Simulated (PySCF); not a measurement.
## Partial charges of In(NH2Me)Et3

Compound: In(NH2Me)Et3, C7H20InN.
Cartesian coordinates in Å at the PBE0-D3(BJ)/def2-SVP level; atoms count from 1:
```
atom  x, y, z in Å
In1   -0.0793   -0.0955   -0.5477
N2    -0.1852   -0.0260    1.8639
C3     0.4402   -1.1762    2.5062
H4    -1.1690    0.0498    2.1219
H5     0.2565    0.8454    2.1550
H6     0.3981   -1.1437    3.6083
H7    -0.0555   -2.0962    2.1650
H8     1.4932   -1.2362    2.1975
C9     2.1164   -0.1983   -0.6730
C10    2.6818    0.1761   -2.0396
H11    2.4464   -1.2123   -0.3888
H12    2.5220    0.4816    0.0983
H13    3.7863    0.1455   -2.0698
H14    2.3262   -0.5036   -2.8320
H15    2.3840    1.1942   -2.3419
C16   -0.9893    1.8842   -0.8706
C17   -0.2311    3.0290   -0.2088
H18   -2.0376    1.8597   -0.5258
H19   -1.0428    2.0476   -1.9607
H20   -0.6835    4.0189   -0.4024
H21   -0.1898    2.9231    0.8905
H22    0.8148    3.0831   -0.5543
C23   -1.3326   -1.8896   -0.7695
C24   -2.6051   -1.8660    0.0700
H25   -0.7298   -2.7839   -0.5361
H26   -1.5914   -1.9791   -1.8386
H27   -3.2429   -2.7549   -0.0875
H28   -2.3906   -1.8347    1.1535
H29   -3.2297   -0.9846   -0.1526
```

Density: PBE0/pcSseg-1 (def2-TZVP on In) (PySCF); schemes: Mulliken and ESP-fitted. One conformer (not necessarily the lowest) at the PBE0-D3(BJ)/def2-SVP geometry, without solvent, vibrations or thermal averaging. Atoms past krypton carry effective core potentials; spin–orbit coupling is left out.

Q: What partial charge does each atom carry?

A: In e; atoms taken as equivalent share a row and are averaged (×n: the atom named and its like, n in all):

| atom | environment | Mulliken | ESP-fitted |
| --- | --- | --- | --- |
| In1 | indium bonded to 3 C and N | +0.684 | +0.316 |
| N2 | nitrogen bonded to C, In and 2 H | -0.559 | -0.361 |
| C3 | carbon bonded to N and 3 H | -0.165 | -0.228 |
| H4/H5 | hydrogen on N2 | +0.222 | +0.258 |
| H6/H7/H8 | hydrogen on C3 | +0.141 | +0.106 |
| C9/C16/C23 | carbon bonded to C, In and 2 H | -0.587 | -0.126 |
| C10/C17/C24 | carbon bonded to C and 3 H | -0.290 | -0.215 |
| H11 (×6) | hydrogen on C9 | +0.134 | +0.009 |
| H13 (×9) | hydrogen on C10 | +0.112 | +0.045 |

Mean size of the charges over all atoms: Mulliken 0.232 e, ESP-fitted 0.115 e. Each set sums to the total charge, 0, to within 0.001 e. The Mulliken scheme gives each basis function's population to the atom it is centred on and halves the overlap population of two atoms between them.

Some averages cover members that differ in this geometry: C9/C16/C23, ESP-fitted -0.260 to +0.010; C10/C17/C24, ESP-fitted -0.341 to -0.121; H11 (×6), ESP-fitted -0.028 to +0.057; H13 (×9), ESP-fitted +0.003 to +0.082 e.

Lowest charge. The schemes don't all agree: Mulliken C9/C16/C23 (-0.587); ESP-fitted N2 (-0.361).

Highest charge. All schemes agree: Mulliken In1 (+0.684); ESP-fitted In1 (+0.316).

Q: Sum the charges by element, for elements with more than one atom.

A: 
```json
{"element": "C", "atoms": "7", "Mulliken": "-2.799", "ESP-fitted": "-1.252"}
{"element": "H", "atoms": "20", "Mulliken": "+2.674", "ESP-fitted": "+1.297"}
```

Q: How many electrons does the Mulliken scheme count on N2?

A: Z − q = 7 − (-0.559) = 7.559.

Run time: the PBE0/pcSseg-1 In:def2-TZVP NMR shielding run behind this (29 atoms in its input) took 49 s of wall time on 2 threads of Intel Xeon 6975P-C, with a peak memory of 2.2 GiB. The host was shared with other jobs.
